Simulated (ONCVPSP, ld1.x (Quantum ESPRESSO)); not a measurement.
# Hardness and transferability of assorted potentials

Generated with ld1.x 7.5 (TM, RRKJ, ultrasoft, PAW), atompaw 4.2 or ONCVPSP 4.0.1. The cutoff is in Ry: for ld1.x and atompaw files where the sum of valence levels is converged to 10 mRy in a Bessel basis, for ONCV files where the hardest occupied wave has 1 mHa per electron of residual kinetic energy. The error is the largest all-electron minus pseudo excitation energy over each file’s own four to seven test configurations (ionisations up to +4, promotions, holes and added fractions of an electron), all of which were solved. The labels leave out finer settings (local radius, basis sizes, second energies), which also bear on the numbers. Spin-polarised tests are not counted. The rows are a selection from randomly drawn settings: files with unsolved tests, undetermined cutoffs or missed reference levels are left out.

A true bound ghost makes a file unfit for plane-wave use even where its test errors are small: the radial tests pick states by their node count and pass the ghost by.

| element | potential | cutoff (Ry) | largest error (meV) | bound ghosts |
| --- | --- | --- | --- | --- |
| N | ONCV, LDA (Perdew-Wang 92), scalar-relativistic, rc 0.85/2.00 (sp), local smoothed, core correction yes, reference 2s2 2p1, qcut 6.8/6.3, projectors 2/1 | 105 | +520 | none |
| Co | ONCV, PBE, fully relativistic, rc 1.10/1.10/1.10 (spd), local smoothed, core correction yes, reference 3s2 3p6 3d7 4s2, qcut 14.1/12.3/12, projectors 2/2/2 | 134 | +5.3 | none |
| Se | ONCV, LDA (Perdew-Wang 92), scalar-relativistic, rc 0.90/0.85/1.05 (spd), local smoothed, core correction yes, reference 3s2 3p6 3d10 4s2 4p4, qcut 11.4/19.5/15.5, projectors 2/3/2 | 190 | -4.3 | none |
| In | TM semilocal, LDA (PZ), scalar-relativistic, rc 1.70/2.20/1.80 (spd), local p, core correction yes, reference 4d10 5s2 5p1 | 70 | -91 | none |
| Sb | ONCV, LDA (Perdew-Wang 92), scalar-relativistic, rc 2.54/2.80 (sp), local s, core correction no, reference 5s2 5p3, qcut 3.3/3.6, projectors 0/1 | 10 | +143 | none |
| Cs | ONCV, PBE, scalar-relativistic, rc 2.50/2.55/2.05 (spd), local smoothed, core correction no, reference 5s2 5p6 6s1, qcut 5.1/5.5/5.3, projectors 2/2/1 | 17 | -14 | none |
| W | RRKJ, PBE, scalar-relativistic, rc 2.05/4.05/2.15/3.90 (spdf), local s, core correction yes, reference 5d4 6s2 6p0 | 30 | -759 | none |
| Cm | ONCV, LDA (Perdew-Zunger), fully relativistic, rc 1.75/2.65/3.85/1.80 (spdf), local smoothed, core correction yes, reference 5f6.5 6s2 6p6 6d1.5 7s2, qcut 5.8/5.2/4.5/8.7, projectors 2/2/2/3 | 71 | +25 | s, f7/2, d3/2, f5/2 |

Task: Fill in the row for Ar: ONCV, PBE, scalar-relativistic, rc 1.25/1.00/1.25 (spd), local smoothed, core correction yes, reference 3s2 3p4, qcut 6.2/9.9/7.5, projectors 2/2/2.

Result: cutoff 79 Ry, largest error +8.7 meV, bound ghosts: p.

Time and hardware: 9 timed runs behind this needed 1.7 to 9.8 s of wall time each (median 3 s), on one thread (processor not recorded).
